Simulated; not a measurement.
Values are calculated unless marked as measured or tabulated.
Ionisation ladder of actinium, from Ac to Ac21+. Each ion is in the ground configuration listed by NIST, and IE = E(next ion) - E(this ion). Code: a radial shooting solver on a logarithmic mesh with Libxc functionals. Model: Dirac Kohn-Sham, relativistic LDA (MacDonald-Vosko exchange, VWN5 correlation), spin-unpolarised, spherical densities, finite nucleus; open shells fill j = l - 1/2 first; Fermi nuclear charge, rms radius 5.6697 fm.

| species | configuration | IE, Delta-SCF (eV) | -e(HOMO) (eV) | HOMO | <r> HOMO (bohr) | IE, NIST (eV) | kind | error (eV) |
|---|---|---|---|---|---|---|---|---|
| Ac | [Rn] 6d1 7s2 | 5.525 | 2.561 | 6d3/2 | 3.44 | 5.380 | exp. | +0.145 |
| Ac+ | [Rn] 7s2 | 12.141 | 9.433 | 7s1/2 | 3.92 | 11.75 | semi-emp. | +0.391 |
| Ac2+ | [Rn] 7s1 | 17.696 | 14.903 | 7s1/2 | 3.68 | 17.44 | semi-emp. | +0.260 |
| Ac3+ | [Rn] | 44.969 | 39.513 | 6p3/2 | 1.99 | 45 | semi-emp. | +0.169 |
| Ac4+ | [Hg] 6p5 | 56.192 | 50.505 | 6p3/2 | 1.93 | 55 | theory | +1.192 |
| Ac5+ | [Hg] 6p4 | 67.841 | 61.950 | 6p3/2 | 1.88 | 67 | theory | +0.841 |
| Ac6+ | [Hg] 6p3 | 79.860 | 73.794 | 6p3/2 | 1.83 | 79 | theory | +0.860 |
| Ac7+ | [Hg] 6p2 | 101.84 | 95.045 | 6p1/2 | 1.64 | 99 | theory | +2.9 |
| Ac8+ | [Hg] 6p1 | 115.64 | 108.69 | 6p1/2 | 1.61 | 114 | theory | +1.7 |
| Ac9+ | [Hg] | 148.37 | 140.76 | 6s1/2 | 1.47 | 144 | theory | +4.5 |
| Ac10+ | [Xe] 4f14 5d10 6s1 | 163.70 | 156.02 | 6s1/2 | 1.44 | 161 | theory | +2.6 |
| Ac11+ | [Xe] 4f14 5d10 | 233.78 | 222.17 | 5d5/2 | 0.939 | 233 | theory | +0.8 |
| Ac12+ | [Xe] 4f14 5d9 | 257.36 | 245.48 | 5d5/2 | 0.925 | 255 | theory | +2.4 |
| Ac13+ | [Xe] 4f14 5d8 | 281.43 | 269.31 | 5d5/2 | 0.912 | 279 | theory | +2.4 |
| Ac14+ | [Xe] 4f14 5d7 | 305.99 | 293.63 | 5d5/2 | 0.900 | 305 | theory | +1.0 |
| Ac15+ | [Xe] 4f14 5d6 | 331.02 | 318.43 | 5d5/2 | 0.888 | 330 | theory | +1.0 |
| Ac16+ | [Xe] 4f14 5d5 | 356.49 | 343.68 | 5d5/2 | 0.877 | 355 | theory | +1.5 |
| Ac17+ | [Xe] 4f14 5d4 | 390.79 | 377.51 | 5d3/2 | 0.847 | 390 | theory | +0.8 |
| Ac18+ | [Xe] 4f14 5d3 | 417.65 | 404.15 | 5d3/2 | 0.837 | 416 | theory | +1.6 |
| Ac19+ | [Xe] 4f14 5d2 | 444.91 | 431.21 | 5d3/2 | 0.827 | 444 | theory | +0.9 |
| Ac20+ | [Xe] 4f14 5d1 | 472.56 | 458.67 | 5d3/2 | 0.818 | 470 | theory | +2.6 |
| Ac21+ | [Xe] 4f14 | 591.90 | 576.94 | 5p3/2 | 0.759 | 610 | theory | -18.1 |

Reference values: NIST Atomic Spectra Database (exp. = measured, semi-emp. = semi-empirical, theory = theoretical value adopted there). Errors are taken from the NIST values before rounding. The ionisation energy per charge of the ion left behind rises most, in proportion, at Ac3+ ([Rn]), from 5.899 to 11.242 eV. Against the entries that are not theoretical the mean signed error is +2.0 % and the largest +3.3 %. Spin polarisation and multiplet splitting are left out, so open shells lie too high by an amount that depends on their filling.

Beside tabulated values, note that spin-unpolarised runs miss the spin-polarisation part of the exchange energy of open shells.

Timing: 23 timed runs behind this took 0.13 to 0.18 s of wall time each (median 0.15 s), on one thread (processor not recorded).
